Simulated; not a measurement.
## Nudged elastic band run: BH6NO3

Input:

```yaml
crystal:
  periodic: [false, false, false]
  atoms:
    - { symbol: B, position_ang: [0.14526, -0.4307, 0.318877] }
    - { symbol: "N", position_ang: [0.024571, -0.322882, 1.737756] }
    - { symbol: H, position_ang: [-0.830796, -0.514945, 2.24341] }
    - { symbol: H, position_ang: [0.853503, -0.39753, 2.316376] }
    - { symbol: O, position_ang: [1.396128, -0.465154, -0.225977] }
    - { symbol: H, position_ang: [1.369026, -0.447053, -1.190123] }
    - { symbol: O, position_ang: [-0.948854, -0.455275, -0.523076] }
    - { symbol: H, position_ang: [-1.79928, -0.49479, -0.072376] }
    - { symbol: O, position_ang: [-0.5551, 2.504586, 0.629476] }
    - { symbol: H, position_ang: [-1.039223, 2.029483, -0.058833] }
    - { symbol: H, position_ang: [-0.334736, 1.795359, 1.255888] }
basis:
  gaussian: { orbitals: def2-SVP }
hamiltonian:
  xc: b3lyp
neb:
  order_check: false
  images: 9
  f_tol: 0.03
  max_iterations: 60
  final_atoms:
    - { symbol: B, position_ang: [-0.17753401, 0.5821189, -0.48082667] }
    - { symbol: "N", position_ang: [-0.06193847, -0.17776413, 2.37725928] }
    - { symbol: H, position_ang: [-0.47697205, -0.22136702, 3.30996692] }
    - { symbol: H, position_ang: [0.93215803, -0.37892156, 2.50063111] }
    - { symbol: O, position_ang: [1.07702278, 0.03508217, -0.49832075] }
    - { symbol: H, position_ang: [1.10088095, -0.89916053, -0.72637872] }
    - { symbol: O, position_ang: [-1.32685523, -0.03496711, -0.91536888] }
    - { symbol: H, position_ang: [-1.24384912, -0.9774074, -1.09411289] }
    - { symbol: O, position_ang: [-0.26804311, 1.87810456, -0.04618662] }
    - { symbol: H, position_ang: [-1.18021515, 2.19024966, -0.08992536] }
    - { symbol: H, position_ang: [-0.09415563, 0.80513145, 2.09466058] }
  initial_path:
    images:
      - { positions_ang: [[0.14526, -0.4307, 0.318877], [0.024571, -0.322882, 1.737756], [-0.830796, -0.514945, 2.24341], [0.853503, -0.39753, 2.316376], [1.396128, -0.465154, -0.225977], [1.369026, -0.447053, -1.190123], [-0.948854, -0.455275, -0.523076], [-1.79928, -0.49479, -0.072376], [-0.5551, 2.504586, 0.629476], [-1.039223, 2.029483, -0.058833], [-0.334736, 1.795359, 1.255888]] }
      - { positions_ang: [[0.11637172, -0.34403798, 0.2549194], [0.01672835, -0.26102343, 1.7699962], [-0.84463554, -0.4671201, 2.27863861], [0.85521913, -0.27010306, 2.34075827], [1.36239652, -0.37417097, -0.31999905], [1.39799074, -0.55070249, -1.12346057], [-1.00195517, -0.35872387, -0.56158817], [-1.78716357, -0.5584306, -0.16161194], [-0.48262071, 2.32560205, 0.61367164], [-1.05632359, 2.00983437, 0.01925291], [-0.29550888, 1.64997509, 1.3208207]] }
      - { positions_ang: [[0.08748343, -0.25737596, 0.19096179], [0.0088857, -0.19916487, 1.8022364], [-0.85847508, -0.41929521, 2.31386722], [0.85693527, -0.14267612, 2.36514054], [1.32866503, -0.28318795, -0.4140211], [1.42695547, -0.65435198, -1.05679814], [-1.05505634, -0.26217275, -0.60010035], [-1.77504714, -0.62207119, -0.25084787], [-0.41014141, 2.14661809, 0.59786727], [-1.07342418, 1.99018574, 0.09733882], [-0.25628175, 1.50459119, 1.38575341]] }
      - { positions_ang: [[0.05859515, -0.17071394, 0.12700419], [0.00104305, -0.1373063, 1.83447661], [-0.87231461, -0.37147031, 2.34909583], [0.8586514, -0.01524918, 2.38952281], [1.29493355, -0.19220492, -0.50804315], [1.45592021, -0.75800146, -0.99013571], [-1.10815751, -0.16562162, -0.63861252], [-1.7629307, -0.68571179, -0.34008381], [-0.33766212, 1.96763414, 0.58206291], [-1.09052478, 1.97053711, 0.17542474], [-0.21705463, 1.35920728, 1.45068611]] }
      - { positions_ang: [[0.02970687, -0.08405192, 0.06304658], [-0.0067996, -0.07544773, 1.86671681], [-0.88615415, -0.32364541, 2.38432444], [0.86036754, 0.11217776, 2.41390508], [1.26120207, -0.1012219, -0.6020652], [1.48488494, -0.86165095, -0.92347328], [-1.16125868, -0.06907049, -0.67712469], [-1.75081427, -0.74935239, -0.42931975], [-0.26518283, 1.78865019, 0.56625854], [-1.10762537, 1.95088848, 0.25351065], [-0.17782751, 1.21382337, 1.51561881]] }
      - { positions_ang: [[0.00081858, 0.0026101, -0.00091102], [-0.01464225, -0.01358916, 1.89895701], [-0.89999369, -0.27582052, 2.41955305], [0.86208367, 0.2396047, 2.43828735], [1.22747058, -0.01023887, -0.69608724], [1.51384968, -0.96530044, -0.85681085], [-1.21435985, 0.02748064, -0.71563687], [-1.73869784, -0.81299299, -0.51855568], [-0.19270353, 1.60966624, 0.55045418], [-1.12472596, 1.93123984, 0.33159656], [-0.13860038, 1.06843947, 1.58055151]] }
      - { positions_ang: [[-0.03485194, 0.11851186, -0.09689415], [-0.02410149, -0.04642416, 1.99461747], [-0.81538936, -0.26492982, 2.59763583], [0.87609854, 0.11589945, 2.4507561], [1.19738102, -0.00117466, -0.65653395], [1.43125593, -0.95207246, -0.83072442], [-1.23685893, 0.01499109, -0.75558327], [-1.6397281, -0.84587587, -0.63366712], [-0.20777145, 1.6633539, 0.43112602], [-1.1358238, 1.98304181, 0.24729218], [-0.12971143, 1.01577786, 1.68337333]] }
      - { positions_ang: [[-0.07052245, 0.23441362, -0.19287728], [-0.03356074, -0.07925915, 2.09027792], [-0.73078504, -0.25403912, 2.7757186], [0.89011342, -0.0078058, 2.46322485], [1.16729146, 0.00788954, -0.61698065], [1.34866219, -0.93884448, -0.804638], [-1.25935801, 0.00250154, -0.79552967], [-1.54075835, -0.87875875, -0.74877857], [-0.22283936, 1.71704157, 0.31179786], [-1.14692164, 2.03484377, 0.16298779], [-0.12082248, 0.96311626, 1.78619514]] }
      - { positions_ang: [[-0.10619297, 0.35031538, -0.28886041], [-0.04301998, -0.11209414, 2.18593837], [-0.64618071, -0.24314842, 2.95380137], [0.90412829, -0.13151105, 2.4756936], [1.1372019, 0.01695375, -0.57742735], [1.26606844, -0.9256165, -0.77855157], [-1.28185708, -0.00998801, -0.83547608], [-1.44178861, -0.91164164, -0.86389001], [-0.23790728, 1.77072923, 0.1924697], [-1.15801948, 2.08664573, 0.07868341], [-0.11193353, 0.91045466, 1.88901696]] }
      - { positions_ang: [[-0.14186349, 0.46621714, -0.38484354], [-0.05247922, -0.14492913, 2.28159883], [-0.56157638, -0.23225772, 3.13188415], [0.91814316, -0.25521631, 2.48816235], [1.10711234, 0.02601796, -0.53787405], [1.1834747, -0.91238851, -0.75246514], [-1.30435616, -0.02247756, -0.87542248], [-1.34281887, -0.94452452, -0.97900145], [-0.2529752, 1.8244169, 0.07314154], [-1.16911731, 2.1384477, -0.00562097], [-0.10304458, 0.85779306, 1.99183877]] }
      - { positions_ang: [[-0.17753401, 0.5821189, -0.48082667], [-0.06193847, -0.17776413, 2.37725928], [-0.47697205, -0.22136702, 3.30996692], [0.93215803, -0.37892156, 2.50063111], [1.07702278, 0.03508217, -0.49832075], [1.10088095, -0.89916053, -0.72637872], [-1.32685523, -0.03496711, -0.91536888], [-1.24384912, -0.9774074, -1.09411289], [-0.26804311, 1.87810456, -0.04618662], [-1.18021515, 2.19024966, -0.08992536], [-0.09415563, 0.80513145, 2.09466058]] }
```

Launched with:

```bash
$ dft run input.yaml --threads 2 --pin off --max-ram 3072MiB --backend cpu --events-out ev --progress --plain --runs-dir out
```

Output, in part (warnings, iteration lines):

```
NEB end point (image 0): max|allowed force component| = 1.979e-2 eV/Å (the criterion of neb.relax_end_points is 1.000e-2)
NEB end point (image 10): max|allowed force component| = 1.841e-2 eV/Å (the criterion of neb.relax_end_points is 1.000e-2)
NEB iter   1: max|band force component| = 2.193e1 eV/Å  barrier→ = 4.3127 eV  barrier← = 4.5415 eV  Δτ_max = 0.2000 Å  (284 SCF iters)
NEB iter   2: max|band force component| = 2.534e0 eV/Å  barrier→ = 1.6484 eV  barrier← = 1.8772 eV  Δτ_max = 0.2000 Å  (298 SCF iters)
NEB iter   3: max|band force component| = 1.223e0 eV/Å  barrier→ = 1.1945 eV  barrier← = 1.4233 eV  Δτ_max = 0.1955 Å  (258 SCF iters)
NEB iter   4: max|band force component| = 1.432e0 eV/Å  barrier→ = 1.0610 eV  barrier← = 1.2898 eV  Δτ_max = 0.1015 Å  (253 SCF iters)
NEB iter   5: max|band force component| = 8.824e-1 eV/Å  barrier→ = 0.9569 eV  barrier← = 1.1857 eV  Δτ_max = 0.1018 Å  (254 SCF iters)
NEB iter   6: max|band force component| = 1.048e0 eV/Å  barrier→ = 0.9678 eV  barrier← = 1.1966 eV  Δτ_max = 0.0502 Å  (255 SCF iters)
NEB iter   7: max|band force component| = 4.894e-1 eV/Å  barrier→ = 0.9693 eV  barrier← = 1.1981 eV  CI = image 4  Δτ_max = 0.0997 Å  (264 SCF iters)
NEB iter   8: max|band force component| = 4.568e-1 eV/Å  barrier→ = 1.0291 eV  barrier← = 1.2579 eV  CI = image 4  Δτ_max = 0.1014 Å  (256 SCF iters)
NEB iter   9: max|band force component| = 2.584e-1 eV/Å  barrier→ = 1.0167 eV  barrier← = 1.2455 eV  CI = image 4  Δτ_max = 0.0994 Å  (258 SCF iters)
NEB iter  10: max|band force component| = 2.954e-1 eV/Å  barrier→ = 0.9949 eV  barrier← = 1.2237 eV  CI = image 4  Δτ_max = 0.0502 Å  (263 SCF iters)
NEB iter  11: max|band force component| = 1.660e-1 eV/Å  barrier→ = 0.9839 eV  barrier← = 1.2127 eV  CI = image 4  Δτ_max = 0.1010 Å  (266 SCF iters)
NEB iter  12: max|band force component| = 5.272e-1 eV/Å  barrier→ = 0.9468 eV  barrier← = 1.1756 eV  CI = image 4  Δτ_max = 0.0502 Å  (250 SCF iters)
NEB iter  13: max|band force component| = 2.912e-1 eV/Å  barrier→ = 0.9269 eV  barrier← = 1.1557 eV  CI = image 4  Δτ_max = 0.1007 Å  (262 SCF iters)
NEB iter  14: max|band force component| = 3.091e-1 eV/Å  barrier→ = 0.8904 eV  barrier← = 1.1192 eV  CI = image 4  Δτ_max = 0.0998 Å  (260 SCF iters)
NEB iter  15: max|band force component| = 2.892e-1 eV/Å  barrier→ = 0.8638 eV  barrier← = 1.0926 eV  CI = image 4  Δτ_max = 0.1001 Å  (260 SCF iters)
NEB iter  16: max|band force component| = 2.230e-1 eV/Å  barrier→ = 0.8459 eV  barrier← = 1.0747 eV  CI = image 4  Δτ_max = 0.0987 Å  (259 SCF iters)
NEB iter  17: max|band force component| = 1.222e-1 eV/Å  barrier→ = 0.8341 eV  barrier← = 1.0629 eV  CI = image 4  Δτ_max = 0.0999 Å  (260 SCF iters)
NEB iter  18: max|band force component| = 1.382e-1 eV/Å  barrier→ = 0.8286 eV  barrier← = 1.0574 eV  CI = image 4  Δτ_max = 0.0502 Å  (255 SCF iters)
NEB iter  19: max|band force component| = 1.084e-1 eV/Å  barrier→ = 0.8278 eV  barrier← = 1.0566 eV  CI = image 4  Δτ_max = 0.0500 Å  (262 SCF iters)
NEB iter  20: max|band force component| = 4.543e-1 eV/Å  barrier→ = 0.8275 eV  barrier← = 1.0563 eV  CI = image 4  Δτ_max = 0.0252 Å  (264 SCF iters)
NEB iter  21: max|band force component| = 1.564e-1 eV/Å  barrier→ = 0.8274 eV  barrier← = 1.0562 eV  CI = image 4  Δτ_max = 0.0501 Å  (242 SCF iters)
NEB iter  22: max|band force component| = 2.095e-1 eV/Å  barrier→ = 0.8273 eV  barrier← = 1.0562 eV  CI = image 4  Δτ_max = 0.0250 Å  (255 SCF iters)
NEB iter  23: max|band force component| = 1.999e-1 eV/Å  barrier→ = 0.8273 eV  barrier← = 1.0561 eV  CI = image 4  Δτ_max = 0.0250 Å  (241 SCF iters)
NEB iter  24: max|band force component| = 1.878e-1 eV/Å  barrier→ = 0.8273 eV  barrier← = 1.0561 eV  CI = image 4  Δτ_max = 0.0503 Å  (242 SCF iters)
NEB iter  25: max|band force component| = 2.335e-1 eV/Å  barrier→ = 0.8273 eV  barrier← = 1.0561 eV  CI = image 4  Δτ_max = 0.1002 Å  (254 SCF iters)
NEB iter  26: max|band force component| = 2.377e-1 eV/Å  barrier→ = 0.8273 eV  barrier← = 1.0561 eV  CI = image 4  Δτ_max = 0.0992 Å  (249 SCF iters)
NEB iter  27: max|band force component| = 2.609e-1 eV/Å  barrier→ = 0.8273 eV  barrier← = 1.0561 eV  CI = image 4  Δτ_max = 0.0501 Å  (246 SCF iters)
NEB iter  28: max|band force component| = 1.645e-1 eV/Å  barrier→ = 0.8273 eV  barrier← = 1.0561 eV  CI = image 4  Δτ_max = 0.0500 Å  (247 SCF iters)
NEB iter  29: max|band force component| = 2.968e-1 eV/Å  barrier→ = 0.8273 eV  barrier← = 1.0561 eV  CI = image 4  Δτ_max = 0.0250 Å  (238 SCF iters)
NEB iter  30: max|band force component| = 1.190e-1 eV/Å  barrier→ = 0.8273 eV  barrier← = 1.0561 eV  CI = image 4  Δτ_max = 0.0505 Å  (241 SCF iters)
NEB iter  31: max|band force component| = 1.146e-1 eV/Å  barrier→ = 0.8273 eV  barrier← = 1.0561 eV  CI = image 4  Δτ_max = 0.0499 Å  (237 SCF iters)
NEB iter  32: max|band force component| = 1.433e-1 eV/Å  barrier→ = 0.8273 eV  barrier← = 1.0561 eV  CI = image 4  Δτ_max = 0.0250 Å  (236 SCF iters)
NEB iter  33: max|band force component| = 9.774e-2 eV/Å  barrier→ = 0.8273 eV  barrier← = 1.0561 eV  CI = image 4  Δτ_max = 0.0507 Å  (228 SCF iters)
NEB iter  34: max|band force component| = 1.031e-1 eV/Å  barrier→ = 0.8273 eV  barrier← = 1.0561 eV  CI = image 4  Δτ_max = 0.0502 Å  (202 SCF iters)
NEB iter  35: max|band force component| = 1.109e-1 eV/Å  barrier→ = 0.8273 eV  barrier← = 1.0561 eV  CI = image 4  Δτ_max = 0.0252 Å  (250 SCF iters)
NEB iter  36: max|band force component| = 9.869e-2 eV/Å  barrier→ = 0.8273 eV  barrier← = 1.0561 eV  CI = image 4  Δτ_max = 0.0252 Å  (220 SCF iters)
NEB iter  37: max|band force component| = 1.247e-1 eV/Å  barrier→ = 0.8273 eV  barrier← = 1.0561 eV  CI = image 4  Δτ_max = 0.0125 Å  (221 SCF iters)
NEB iter  38: max|band force component| = 8.440e-2 eV/Å  barrier→ = 0.8273 eV  barrier← = 1.0561 eV  CI = image 4  Δτ_max = 0.0125 Å  (224 SCF iters)
NEB iter  39: max|band force component| = 8.587e-2 eV/Å  barrier→ = 0.8273 eV  barrier← = 1.0561 eV  CI = image 4  Δτ_max = 0.0125 Å  (215 SCF iters)
NEB iter  40: max|band force component| = 6.553e-2 eV/Å  barrier→ = 0.8273 eV  barrier← = 1.0561 eV  CI = image 4  Δτ_max = 0.0251 Å  (226 SCF iters)
NEB iter  41: max|band force component| = 6.381e-2 eV/Å  barrier→ = 0.8273 eV  barrier← = 1.0561 eV  CI = image 4  Δτ_max = 0.0251 Å  (213 SCF iters)
NEB iter  42: max|band force component| = 8.450e-2 eV/Å  barrier→ = 0.8273 eV  barrier← = 1.0561 eV  CI = image 4  Δτ_max = 0.0125 Å  (230 SCF iters)
NEB iter  43: max|band force component| = 6.180e-2 eV/Å  barrier→ = 0.8273 eV  barrier← = 1.0561 eV  CI = image 4  Δτ_max = 0.0250 Å  (233 SCF iters)
NEB iter  44: max|band force component| = 2.770e-1 eV/Å  barrier→ = 0.8273 eV  barrier← = 1.0561 eV  CI = image 4  Δτ_max = 0.0125 Å  (230 SCF iters)
NEB iter  45: max|band force component| = 1.073e-1 eV/Å  barrier→ = 0.8273 eV  barrier← = 1.0561 eV  CI = image 4  Δτ_max = 0.0250 Å  (215 SCF iters)
NEB iter  46: max|band force component| = 1.328e-1 eV/Å  barrier→ = 0.8273 eV  barrier← = 1.0561 eV  CI = image 4  Δτ_max = 0.0125 Å  (236 SCF iters)
NEB iter  47: max|band force component| = 4.183e-2 eV/Å  barrier→ = 0.8273 eV  barrier← = 1.0561 eV  CI = image 4  Δτ_max = 0.0125 Å  (215 SCF iters)
NEB iter  48: max|band force component| = 9.058e-2 eV/Å  barrier→ = 0.8273 eV  barrier← = 1.0561 eV  CI = image 4  Δτ_max = 0.0125 Å  (232 SCF iters)
NEB iter  49: max|band force component| = 4.073e-2 eV/Å  barrier→ = 0.8273 eV  barrier← = 1.0561 eV  CI = image 4  Δτ_max = 0.0251 Å  (222 SCF iters)
NEB iter  50: max|band force component| = 1.131e-1 eV/Å  barrier→ = 0.8273 eV  barrier← = 1.0561 eV  CI = image 4  Δτ_max = 0.0125 Å  (236 SCF iters)
NEB iter  51: max|band force component| = 9.967e-2 eV/Å  barrier→ = 0.8273 eV  barrier← = 1.0561 eV  CI = image 4  Δτ_max = 0.0125 Å  (231 SCF iters)
NEB iter  52: max|band force component| = 9.231e-2 eV/Å  barrier→ = 0.8273 eV  barrier← = 1.0561 eV  CI = image 4  Δτ_max = 0.0125 Å  (246 SCF iters)
NEB iter  53: max|band force component| = 6.665e-2 eV/Å  barrier→ = 0.8273 eV  barrier← = 1.0561 eV  CI = image 4  Δτ_max = 0.0125 Å  (228 SCF iters)
NEB iter  54: max|band force component| = 7.490e-2 eV/Å  barrier→ = 0.8273 eV  barrier← = 1.0561 eV  CI = image 4  Δτ_max = 0.0063 Å  (216 SCF iters)
NEB iter  55: max|band force component| = 4.621e-2 eV/Å  barrier→ = 0.8273 eV  barrier← = 1.0561 eV  CI = image 4  Δτ_max = 0.0125 Å  (199 SCF iters)
NEB iter  56: max|band force component| = 8.012e-2 eV/Å  barrier→ = 0.8273 eV  barrier← = 1.0561 eV  CI = image 4  Δτ_max = 0.0251 Å  (227 SCF iters)
NEB iter  57: max|band force component| = 3.267e-2 eV/Å  barrier→ = 0.8273 eV  barrier← = 1.0561 eV  CI = image 4  Δτ_max = 0.0502 Å  (237 SCF iters)
NEB iter  58: max|band force component| = 1.221e-1 eV/Å  barrier→ = 0.8273 eV  barrier← = 1.0561 eV  CI = image 4  Δτ_max = 0.0250 Å  (245 SCF iters)
NEB iter  59: max|band force component| = 7.341e-2 eV/Å  barrier→ = 0.8273 eV  barrier← = 1.0561 eV  CI = image 4  Δτ_max = 0.0251 Å  (242 SCF iters)
NEB iter  60: max|band force component| = 1.640e-1 eV/Å  barrier→ = 0.8273 eV  barrier← = 1.0561 eV  CI = image 4  Δτ_max = 0.0125 Å  (245 SCF iters)
Error: NEB band did not converge after 60 iterations: max|band force component| = 1.64e-1 eV/Å (threshold 3.0e-2); raise `neb.max_iterations` in a new run, which can start from the last band evaluated (`neb.initial_path`, with `crystal.atoms` and `neb.final_atoms` set to its first and last images), …
```

It did not converge within its limit. The band didn't meet its force threshold, so its energies are provisional: the largest band force was still 0.16 eV/Å, and over the last iterations the top stayed at 0.83 eV. Inner images lie below an end point, which means an intermediate or an end that isn't the lowest structure nearby. The orbitals stay closed-shell, which can raise the energy where a bond breaks towards radicals; this wasn't checked here.

Final band (atoms are numbered from 1 in the order of the input):

| image | path coordinate (Å) | energy (kJ/mol) | B1–N2 (Å) | O9–H11 (Å) | B1–O9 (Å) |
| --- | --- | --- | --- | --- | --- |
| 0 | 0.00 | 0.0 | 1.43 | 0.97 | 3.03 |
| 1 | 1.19 | 3.2 | 1.44 | 0.97 | 3.28 |
| 2 | 2.38 | 4.0 | 1.43 | 0.98 | 3.25 |
| 3 | 3.57 | 2.6 | 1.43 | 0.98 | 2.75 |
| 4 | 4.75 | 79.8 | 1.58 | 1.18 | 1.65 |
| 5 | 6.02 | -24.8 | 1.80 | 2.44 | 1.43 |
| 6 | 7.29 | -26.5 | 1.79 | 2.68 | 1.42 |
| 7 | 8.55 | -15.9 | 1.89 | 3.03 | 1.41 |
| 8 | 9.82 | -16.9 | 2.66 | 3.42 | 1.37 |
| 9 | 11.08 | -20.1 | 2.97 | 3.11 | 1.37 |
| 10 | 12.35 | -22.1 | 2.96 | 2.40 | 1.37 |

Run time: 11 min on 2 threads of Intel(R) Xeon(R) 6975P-C (Granite Rapids), with other jobs on the host, peak memory 0.22 GiB.
